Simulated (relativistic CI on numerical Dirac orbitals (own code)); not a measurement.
Electric-dipole transitions in Rn³⁹⁺

Calculated at this level of theory: Dirac-Coulomb-Breit CI, orbitals from a KLI potential per configuration, model QED (radiative potential, 1s self-energy scaled to tabulated hydrogen-like ionisation energies), unscaled Slater integrals (own radial code, finite nucleus).

CI space (outside the closed core [Ar] 3d10): 4s2 4p6 4d10 4f, 4s2 4p6 4d9 4f2, 4s2 4p6 4d10 5s, 4s2 4p5 4d10 4f2, 4s2 4p6 4d10 5p, 4s 4p6 4d10 4f2, 4s2 4p4 4d10 4f3, 4s2 4p6 4d10 5d, 4s2 4p6 4d9 4f 5s, 4s2 4p6 4d8 4f2 5s, 4s2 4p6 4d10 5f, 4s2 4p6 4d9 5s2, 4s2 4p6 4d9 4f 5p, 4p6 4d10 4f3, 4s2 4p6 4d9 5s 5p, 4s2 4p6 4d10 5g. Levels of other configurations are missing.

```csv
λ vac (Å),Lower,Upper,A (s⁻¹),E lower (10³ cm⁻¹),E upper (10³ cm⁻¹)
35.199,4s2 4p6 4d10 4f 2F°_5/2 [1],4s2 4p6 4d9 4f2 2F_5/2 [108],9.54e+12,0.0,2841.0
35.434,4s2 4p6 4d10 4f 2F°_7/2 [2],4s2 4p6 4d9 4f2 2F_7/2 [110],9.22e+12,81.3,2903.4
35.449,4s2 4p6 4d10 4f 2F°_7/2 [2],4s2 4p6 4d9 4f2 2D_5/2 [109],8.76e+12,81.3,2902.2
35.469,4s2 4p6 4d10 4f 2F°_5/2 [1],4s2 4p6 4d9 4f2 2D_3/2 [107],8.51e+12,0.0,2819.4
36.642,4s2 4p6 4d10 4f 2F°_7/2 [2],4s2 4p6 4d9 4f2 2G_9/2 [106],5.80e+12,81.3,2810.4
37.271,4s2 4p6 4d10 4f 2F°_5/2 [1],4s2 4p6 4d9 4f2 2G_7/2 [104],4.64e+12,0.0,2683.0
37.600,4s2 4p6 4d10 4f 2F°_5/2 [1],4s2 4p6 4d9 4f2 2F_7/2 [102],6.42e+11,0.0,2659.6
43.284,4s2 4p6 4d10 4f 2F°_7/2 [2],4s2 4p6 4d9 4f2 4P_5/2 [64],2.10e+11,81.3,2391.6
43.401,4s2 4p6 4d10 4f 2F°_5/2 [1],4s2 4p6 4d9 4f2 4H_7/2 [51],2.44e+11,0.0,2304.1
43.955,4s2 4p6 4d10 4f 2F°_7/2 [2],4s2 4p6 4d9 4f2 4F_7/2 [59],1.92e+11,81.3,2356.3
44.679,4s2 4p6 4d9 4f2 4F_7/2 [10],4s2 4p5 4d10 4f2 4D°_5/2 [124],4.60e+11,2118.8,4357.0
44.888,4s2 4p6 4d9 4f2 4F_5/2 [4],4s2 4p5 4d10 4f2 4G°_7/2 [114],2.65e+11,2043.3,4271.1
45.048,4s2 4p6 4d9 4f2 4F_7/2 [10],4s2 4p5 4d10 4f2 4F°_7/2 [121],2.53e+11,2118.8,4338.6
45.091,4s2 4p6 4d9 4f2 4F_7/2 [10],4s2 4p5 4d10 4f2 4G°_9/2 [120],2.13e+11,2118.8,4336.5
45.155,4s2 4p6 4d9 4f2 4I_15/2 [36],4s2 4p5 4d10 4f2 4H°_13/2 [138],8.67e+11,2241.7,4456.3
45.247,4s2 4p6 4d9 4f2 4H_9/2 [7],4s2 4p5 4d10 4f2 4H°_9/2 [117],3.92e+11,2098.5,4308.6
45.264,4s2 4p6 4d9 4f2 2L_17/2 [35],4s2 4p5 4d10 4f2 2K°_15/2 [136],1.23e+12,2238.1,4447.4
45.284,4s2 4p6 4d9 4f2 2K_15/2 [53],4s2 4p5 4d10 4f2 2I°_13/2 [149],9.10e+11,2307.4,4515.7
45.314,4s2 4p6 4d9 4f2 4D_5/2 [8],4s2 4p5 4d10 4f2 4F°_5/2 [118],4.04e+11,2102.4,4309.2
45.315,4s2 4p6 4d9 4f2 2K_13/2 [6],4s2 4p5 4d10 4f2 2I°_11/2 [115],1.27e+12,2087.8,4294.5
45.316,4s2 4p6 4d9 4f2 4I_13/2 [24],4s2 4p5 4d10 4f2 4H°_11/2 [130],9.43e+11,2192.6,4399.3
45.353,4s2 4p6 4d9 4f2 4K_17/2 [21],4s2 4p5 4d10 4f2 4I°_15/2 [127],1.22e+12,2178.8,4383.7
45.368,4s2 4p6 4d9 4f2 4G_7/2 [5],4s2 4p5 4d10 4f2 4G°_7/2 [114],5.12e+11,2066.9,4271.1
45.375,4s2 4p6 4d9 4f2 4K_15/2 [16],4s2 4p5 4d10 4f2 4I°_13/2 [122],1.25e+12,2146.5,4350.4
45.411,4s2 4p6 4d9 4f2 4F_9/2 [13],4s2 4p5 4d10 4f2 4F°_7/2 [121],4.75e+11,2136.5,4338.6
45.455,4s2 4p6 4d9 4f2 4F_9/2 [13],4s2 4p5 4d10 4f2 4G°_9/2 [120],3.78e+11,2136.5,4336.5
45.459,4s2 4p6 4d9 4f2 4F_3/2 [3],4s2 4p5 4d10 4f2 4G°_5/2 [113],5.98e+11,2039.4,4239.1
45.541,4s2 4p6 4d9 4f2 4F_5/2 [4],4s2 4p5 4d10 4f2 4G°_5/2 [113],4.88e+11,2043.3,4239.1
45.559,4s2 4p6 4d9 4f2 4I_11/2 [9],4s2 4p5 4d10 4f2 4H°_9/2 [117],9.13e+11,2113.6,4308.6
45.580,4s2 4p6 4d9 4f2 4H_13/2 [20],4s2 4p5 4d10 4f2 4G°_11/2 [125],1.08e+12,2170.5,4364.5
45.590,4s2 4p6 4d9 4f2 4D_5/2 [8],4s2 4p5 4d10 4f2 4D°_3/2 [116],6.02e+11,2102.4,4295.9
45.598,4s2 4p6 4d9 4f2 4H_9/2 [17],4s2 4p5 4d10 4f2 4G°_7/2 [123],7.22e+11,2158.2,4351.3
45.600,4s2 4p6 4d9 4f2 2H_11/2 [26],4s2 4p5 4d10 4f2 2H°_9/2 [128],5.69e+11,2194.4,4387.4
45.639,4s2 4p6 4d9 4f2 2H_11/2 [41],4s2 4p5 4d10 4f2 2G°_9/2 [139],7.16e+11,2267.1,4458.3
45.721,4s2 4p6 4d9 4f2 4H_11/2 [32],4s2 4p5 4d10 4f2 4G°_9/2 [132],6.56e+11,2225.6,4412.8
45.752,4s2 4p6 4d9 4f2 4H_13/2 [44],4s2 4p5 4d10 4f2 4G°_11/2 [140],8.00e+11,2278.7,4464.4
45.754,4s2 4p6 4d9 4f2 4G_9/2 [25],4s2 4p5 4d10 4f2 2G°_7/2 [126],5.12e+11,2194.4,4380.1
45.850,4s2 4p6 4d9 4f2 2I_13/2 [37],4s2 4p5 4d10 4f2 2H°_11/2 [134],6.75e+11,2245.3,4426.4
45.853,4s2 4p6 4d9 4f2 4I_11/2 [9],4s2 4p5 4d10 4f2 2I°_11/2 [115],2.73e+11,2113.6,4294.5
45.931,4s2 4p6 4d9 4f2 4G_7/2 [12],4s2 4p5 4d10 4f2 4F°_5/2 [118],7.29e+11,2132.0,4309.2
45.945,4s2 4p6 4d9 4f2 4H_11/2 [19],4s2 4p5 4d10 4f2 4G°_9/2 [120],7.43e+11,2160.0,4336.5
46.028,4s2 4p6 4d9 4f2 4H_9/2 [7],4s2 4p5 4d10 4f2 4G°_7/2 [114],6.50e+11,2098.5,4271.1
46.034,4s2 4p6 4d9 4f2 4G_7/2 [5],4s2 4p5 4d10 4f2 4G°_5/2 [113],3.04e+11,2066.9,4239.1
46.153,4s2 4p6 4d9 4f2 2H_11/2 [40],4s2 4p5 4d10 4f2 2H°_11/2 [134],4.51e+11,2259.6,4426.4
46.687,4s2 4p6 4d9 4f2 4I_15/2 [36],4s2 4p5 4d10 4f2 4I°_15/2 [127],3.01e+11,2241.7,4383.7
```

Terms are leading LS components. Brackets give the number of a level in order of energy, since labels repeat. The list gives strong lines, with weight on those to low levels, without lines whose two gauges differ by over a factor of 2.5, among the lowest 200 of 1911 levels, so that lines to higher ones, which can be the strongest, are missing. Levels whose partners in the same complex of configurations lie outside the list can be far off, and so can their lines. Rates are taken at the computed energies, electric ones in the length gauge.

At this charge energies of transitions that change n are usually good to better than 1 %, and those within a shell (Δn = 0) to a few per cent.

LS names give the leading component of a level, which can be under half, so a name can repeat, a term be missing and a line seem to break the LS rules.

The calculation behind this took 1.2 s on one thread (processor not recorded).
